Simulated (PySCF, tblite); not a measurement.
Isomers of C3H7FO3Si2. Computed values, GFN2-xTB/tblite, gas phase, harmonic and unscaled. This tight-binding method is rough: wavenumbers can miss measured ones by several per cent, in bad cases by 10 to 20. Modes of hydrogen on silicon can be 10 to 20 % off. One conformer each.

Electronic energies: PBE0/pcSseg-1 single points on the GFN2-xTB geometries (PySCF, gas phase).

| SMILES | electronic energy, lowest = 0 (kcal/mol) |
| --- | --- |
| CO[C@]1(F)[SiH2]OC(=O)[SiH2]1 | 108.6 |
| O=C(O)[C@@H]1[Si@@H](O)C[Si@@H]1F | 20.6 |
| O=C(O)[C@@H]1[SiH2]O[SiH2][C@@H]1F | 56.6 |
| O=C(O)[C@@H]1C[Si@H](F)O[SiH2]1 | 0.0 |
| O=C(O)[C@@H]1[SiH2]O[SiH2][C@H]1F | 55.2 |

Question: How do GFN2-xTB zero-point energies change the relative energies?

Answer: 
```csv
SMILES,ZPE (kcal/mol),of it from modes above 1550 cm⁻¹,electronic (kcal/mol),"with ZPE, lowest = 0 (kcal/mol)",lowest mode (cm⁻¹),rings
O=C(O)[C@@H]1C[Si@H](F)O[SiH2]1,63.5,30.4,0.0,0.0,40,1
O=C(O)[C@@H]1[Si@@H](O)C[Si@@H]1F,62.9,32.4,20.6,20.1,49,1
O=C(O)[C@@H]1[SiH2]O[SiH2][C@H]1F,61.7,29.4,55.2,53.4,65,1
O=C(O)[C@@H]1[SiH2]O[SiH2][C@@H]1F,61.7,29.2,56.6,54.8,69,1
CO[C@]1(F)[SiH2]OC(=O)[SiH2]1,59.9,28.7,108.6,105.1,28,1
```

The zero-point energies span 3.6 kcal/mol, from `CO[C@]1(F)[SiH2]OC(=O)[SiH2]1` to `O=C(O)[C@@H]1C[Si@H](F)O[SiH2]1`. The order is unchanged.

Question: And how do the electronic energies of GFN2-xTB itself compare?

Answer: `O=C(O)[C@@H]1C[Si@H](F)O[SiH2]1` 0.0; `O=C(O)[C@@H]1[Si@@H](O)C[Si@@H]1F` 50.5; `O=C(O)[C@@H]1[SiH2]O[SiH2][C@H]1F` 38.8; `O=C(O)[C@@H]1[SiH2]O[SiH2][C@@H]1F` 40.0; `CO[C@]1(F)[SiH2]OC(=O)[SiH2]1` 94.5 kcal/mol, lowest = 0. Against the energies above, taken from the same isomer `O=C(O)[C@@H]1C[Si@H](F)O[SiH2]1`, the largest difference is 29.9 kcal/mol.

Question: What do entropy and thermal enthalpy add at 298.15 K and 1 bar (rigid rotor, harmonic oscillator, one conformer each)?

Answer: 
```json
{"SMILES": "O=C(O)[C@@H]1C[Si@H](F)O[SiH2]1", "point group": "C1", "symmetry number": "1", "S (cal/(mol K))": "102.5", "H − H(0) (kcal/mol)": "7.23", "ZPE + H − H(0) − TS (kcal/mol)": "40.1"}
{"SMILES": "O=C(O)[C@@H]1[Si@@H](O)C[Si@@H]1F", "point group": "C1", "symmetry number": "1", "S (cal/(mol K))": "105.8", "H − H(0) (kcal/mol)": "7.80", "ZPE + H − H(0) − TS (kcal/mol)": "39.2"}
{"SMILES": "O=C(O)[C@@H]1[SiH2]O[SiH2][C@H]1F", "point group": "C1", "symmetry number": "1", "S (cal/(mol K))": "99.7", "H − H(0) (kcal/mol)": "7.13", "ZPE + H − H(0) − TS (kcal/mol)": "39.1"}
{"SMILES": "O=C(O)[C@@H]1[SiH2]O[SiH2][C@@H]1F", "point group": "C1", "symmetry number": "1", "S (cal/(mol K))": "99.0", "H − H(0) (kcal/mol)": "7.08", "ZPE + H − H(0) − TS (kcal/mol)": "39.3"}
{"SMILES": "CO[C@]1(F)[SiH2]OC(=O)[SiH2]1", "point group": "C1", "symmetry number": "1", "S (cal/(mol K))": "104.4", "H − H(0) (kcal/mol)": "7.74", "ZPE + H − H(0) − TS (kcal/mol)": "36.5"}
```

Wall time of the runs with 16 atoms in the input: PBE0/pcSseg-1 NMR shielding in PySCF (5 runs), 39 to 52 s each. They ran on one thread of Arm Neoverse V1. The times give a sense of scale. The hosts were shared with other jobs, which can slow a run.
